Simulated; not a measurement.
Program: an electronic-structure code.

The input (input.yaml):

```yaml
crystal:
  lattice:
    - [0.0, 5.43, 5.43]
    - [5.43, 0.0, 5.43]
    - [5.43, 5.43, 0.0]
  atoms:
    - { symbol: Si, position: [0.00646876, 0.00517083, -0.00678389] }
    - { symbol: Si, position: [0.1190392, 0.13949321, 0.12145746] }
    - { symbol: Si, position: [-0.00462367, 0.01385895, 0.49456246] }
    - { symbol: Si, position: [0.1181837, 0.14036841, 0.61843176] }
    - { symbol: Si, position: [-0.00310956, 0.5141681, -0.00883579] }
    - { symbol: Si, position: [0.13361073, 0.61737751, 0.12387892] }
    - { symbol: Si, position: [-0.00363198, 0.51489167, 0.49642379] }
    - { symbol: Si, position: [0.11978605, 0.64048595, 0.61935513] }
    - { symbol: Si, position: [0.49414526, 0.00502182, -0.00661775] }
    - { symbol: Si, position: [0.63676745, 0.08730481, 0.13818894] }
    - { symbol: Si, position: [0.49306437, 0.00458944, 0.50813372] }
    - { symbol: Si, position: [0.62223647, 0.13993411, 0.61856044] }
    - { symbol: Si, position: [0.51297523, 0.45972954, 0.0133745] }
    - { symbol: Si, position: [0.62431237, 0.61734494, 0.12396542] }
    - { symbol: Si, position: [0.49168047, 0.51452166, 0.49649726] }
    - { symbol: Si, position: [0.62371783, 0.6171698, 0.63451722] }
    - { symbol: Cu, position: [0.38949544, 0.82738837, 0.89272421] }
total_charge: 1
basis:
  ecutwfc: 420.0
kpoints:
  mp_grid: { grid: [2, 2, 2] }
hamiltonian:
  xc: lda
  pseudopotentials: { kind: paw, paw: { folder: soft_1 } }
scf:
  occupations: { method: gaussian, width: 0.05 }
  lower_state_search: "off"
  max_iter: 52
neb:
  images: 7
  f_tol: 0.05
  initial_path: linear
  max_iterations: 8
  spring: 1.0
  final_atoms:
    - { symbol: Si, position: [0.00646876, 0.00517083, -0.00678389] }
    - { symbol: Si, position: [0.1190392, 0.13949321, 0.12145746] }
    - { symbol: Si, position: [-0.00462367, 0.01385895, 0.49456246] }
    - { symbol: Si, position: [0.1181837, 0.14036841, 0.61843176] }
    - { symbol: Si, position: [-0.00310956, 0.5141681, -0.00883579] }
    - { symbol: Si, position: [0.13361073, 0.61737751, 0.12387892] }
    - { symbol: Si, position: [-0.00363198, 0.51489167, 0.49642379] }
    - { symbol: Si, position: [0.11978605, 0.64048595, 0.61935513] }
    - { symbol: Si, position: [0.49414526, 0.00502182, -0.00661775] }
    - { symbol: Si, position: [0.63676745, 0.08730481, 0.13818894] }
    - { symbol: Si, position: [0.49306437, 0.00458944, 0.50813372] }
    - { symbol: Si, position: [0.62223647, 0.13993411, 0.61856044] }
    - { symbol: Si, position: [0.51297523, 0.45972954, 0.0133745] }
    - { symbol: Si, position: [0.62431237, 0.61734494, 0.12396542] }
    - { symbol: Si, position: [0.49168047, 0.51452166, 0.49649726] }
    - { symbol: Si, position: [0.62371783, 0.6171698, 0.63451722] }
    - { symbol: Cu, position: [0.38949544, 0.82738837, 0.89272421] }
  order_check: true
```

Launched with:

```bash
$ dft run input.yaml --threads 1 --pin off --max-ram 3072MiB --backend cpu --events-out ev --progress --plain --runs-dir out
```

Question: What does the program answer?

Answer: The program refused the input.

```
Error: invalid value for `neb.final_atoms`: is identical to crystal.atoms — the two endpoints must differ for a path to exist
```

Time and hardware: the LDA path search behind this (17 atoms in its input) lasted 0.02 s of wall time on one thread of Arm Neoverse V2. The host was shared, so the time is rough. The program was a development build.
